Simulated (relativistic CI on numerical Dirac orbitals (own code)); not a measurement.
**Forbidden transitions in Rg⁶⁷⁺**

These numbers are calculated, not measured: Dirac-Coulomb-Breit CI, KLI orbitals optimised for each configuration, model QED, unscaled Slater integrals (own radial code, finite nucleus).

Configuration list (outside the closed core [Ar] 3d10): 4s2.4p6.4d8, 4s2.4p6.4d7.4f, 4s2.4p5.4d9, 4s2.4p5.4d8.4f, 4s.4p6.4d9, 4s.4p6.4d8.4f, 4s2.4p6.4d7.5s, 4s2.4p6.4d6.4f.5s, 4s2.4p6.4d7.5p, 4s2.4p5.4d8.5s, 4s2.4p6.4d7.5f, 4s2.4p6.4d6.5s.5p, 4p6.4d9.4f, 4s2.4p6.4d7.6p, 4s.4p6.4d8.5p, 4p6.4d9.5p, 4p6.4d10, 4p5.4d10.4f, 4p6.4d9.5s, 4p5.4d10.5s, 4p5.4d9.4f.5s. Double excitations out of closed p, d and f shells are left out; levels of such configurations are missing from the list, as are those of other unlisted configurations, and high levels can miss mixing partners.

| λ vac (Å) | Lower | Upper | Type | A (s⁻¹) | gf | Branching (%) |
| --- | --- | --- | --- | --- | --- | --- |
| 78.978 | 4s2.4p6.4d8 3P_1 [7] | 4s2.4p6.4d8 3P_0 [9] | M1 | 5.99e+07 | 5.60e-05 | 99.4 |
| 80.384 | 4s2.4p6.4d8 3F_4 [1] | 4s2.4p6.4d8 1G_4 [6] | M1 | 9.11e+06 | 7.95e-05 | 99.1 |
| 82.434 | 4s2.4p6.4d7.4f 5I°_8 [27] | 4s2.4p6.4d7.4f 3I°_7 [99] | M1 | 6.40e+06 | 9.77e-05 | 29.5 |
| 82.988 | 4s2.4p6.4d8 3F_3 [4] | 4s2.4p6.4d8 3F_2 [8] | M1 | 3.99e+07 | 2.06e-04 | 75.1 |
| 83.241 | 4s2.4p6.4d7.4f 3I°_7 [29] | 4s2.4p6.4d7.4f 3I°_6 [102] | M1 | 1.75e+07 | 2.36e-04 | 57.7 |
| 83.944 | 4s2.4p6.4d8 1D_2 [2] | 4s2.4p6.4d8 3P_1 [7] | M1 | 1.63e+07 | 5.18e-05 | 63.5 |
| 84.227 | 4s2.4p6.4d7.4f 3I°_7 [29] | 4s2.4p6.4d7.4f 3I°_7 [99] | M1 | 1.11e+07 | 1.77e-04 | 51.2 |
| 84.910 | 4s2.4p6.4d7.4f 5I°_8 [27] | 4s2.4p6.4d7.4f 5I°_8 [94] | M1 | 1.85e+07 | 3.39e-04 | 92.3 |
| 85.193 | 4s2.4p6.4d7.4f 3H°_6 [14] | 4s2.4p6.4d7.4f 3K°_6 [60] | M1 | 1.11e+07 | 1.57e-04 | 59.5 |
| 85.446 | 4s2.4p6.4d7.4f 3I°_7 [16] | 4s2.4p6.4d7.4f 3K°_6 [60] | M1 | 5.55e+06 | 7.90e-05 | 29.7 |
| 85.856 | 4s2.4p6.4d8 1D_2 [2] | 4s2.4p6.4d8 3P_2 [5] | M1 | 2.03e+07 | 1.12e-04 | 99.3 |
| 85.909 | 4s2.4p6.4d7.4f 5I°_8 [27] | 4s2.4p6.4d7.4f 5I°_7 [91] | M1 | 2.59e+07 | 4.30e-04 | 68.0 |
| 86.055 | 4s2.4p6.4d7.4f 3I°_7 [16] | 4s2.4p6.4d7.4f 3L°_7 [58] | M1 | 1.71e+07 | 2.84e-04 | 97.4 |
| 86.159 | 4s2.4p6.4d8 3F_4 [1] | 4s2.4p6.4d8 3F_3 [4] | M1 | 3.29e+07 | 2.57e-04 | 92.4 |
| 87.067 | 4s2.4p6.4d7.4f 3H°_6 [14] | 4s2.4p6.4d7.4f 5I°_6 [53] | M1 | 6.77e+06 | 1.00e-04 | 18.8 |
| 87.111 | 4s2.4p6.4d8 3P_2 [5] | 4s2.4p6.4d8 3F_2 [8] | M1 | 1.20e+07 | 6.84e-05 | 22.6 |
| 87.332 | 4s2.4p6.4d7.4f 3I°_7 [16] | 4s2.4p6.4d7.4f 5I°_6 [53] | M1 | 2.53e+07 | 3.76e-04 | 70.2 |
| 87.859 | 4s2.4p6.4d7.4f 3I°_7 [29] | 4s2.4p6.4d7.4f 5I°_7 [91] | M1 | 7.00e+06 | 1.21e-04 | 18.4 |
| 88.838 | 4s2.4p6.4d7.4f 3H°_6 [26] | 4s2.4p6.4d7.4f 5G°_6 [86] | M1 | 9.79e+06 | 1.51e-04 | 33.8 |
| 91.857 | 4s2.4p6.4d7.4f 3I°_7 [29] | 4s2.4p6.4d7.4f 5G°_6 [86] | M1 | 9.76e+06 | 1.60e-04 | 33.7 |

Terms are leading LS components. Brackets give the number of a level in order of energy, since labels repeat. The list gives strong lines, with weight on those to low levels, among the lowest 400 of 2840 levels, so that lines to higher ones, which can be the strongest, are missing. Levels whose partners in the same complex of configurations lie outside the list can be far off, and so can their lines. Rates are taken at the computed energies, electric ones in the length gauge.

At this charge energies of transitions that change n are usually good to better than 1 %, and those within a shell (Δn = 0) to a few per cent.

LS names give the leading component of a level, which can be under half, so a name can repeat, a term be missing and a line seem to break the LS rules.

Cost: the run behind this took 5 s on one thread of AMD EPYC 7R43 (Zen 3). The host was shared with other jobs.
